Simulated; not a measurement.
Species: Cr V. Configuration: [Ar] 3d2. All-electron calculation, Dirac Kohn-Sham, exchange-only PBE, spin-unpolarised, spherical densities, finite nucleus; open shells are shared between the two j in proportion to 2j + 1; Fermi nuclear charge, rms radius 3.6452 fm. Program: a radial shooting solver on a logarithmic mesh with Libxc functionals.

Spin-orbit splittings of the eigenvalues, e(l+1/2) - e(l-1/2), with zeta = 2 splitting/(2l+1) and mean radii in bohr:

| shell | occ. | splitting (eV) | zeta (eV) | <r> j=l-1/2 | <r> j=l+1/2 |
|---|---|---|---|---|---|
| 2p | 6 | 8.643 | 5.762 | 0.2579 | 0.2608 |
| 3p | 6 | 1.122 | 0.7481 | 0.9133 | 0.9208 |
| 3d | 2 | 0.1258 | 0.05031 | 1.027 | 1.029 |
| 4p | 0 | 0.1841 | 0.1228 | 2.462 | 2.475 |

Cost: the calculation behind this took 0.11 s (wall time) on one thread (processor not recorded).
